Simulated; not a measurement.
The gradient vanishes at this geometry of C3H4O (point group C1).

```xyz
8

O      0.7135     1.2527    -0.7959
C     -1.0005    -0.2856     0.0855
C      1.5898     0.2764     0.4671
C      0.3440     0.2900    -0.0547
H     -1.0096    -1.1036     0.8039
H     -1.3292    -0.6431    -0.8934
H     -1.6975     0.4944     0.4017
H      2.3896    -0.2812    -0.0141
```
Charge 0, spin multiplicity 1.

### Question
Minimum or saddle, according to PBE0-D3(BJ)/def2-TZVP, restricted?

### Answer
Minimum. Modes (cm⁻¹): 66, 294, 388, 399, 636, 816 (the lowest ones). The finite-difference Hessian keeps the D3 coordination weights fixed. Another start of this set ends 287.6 kJ/mol lower at this level (CC=C=O; Cs).
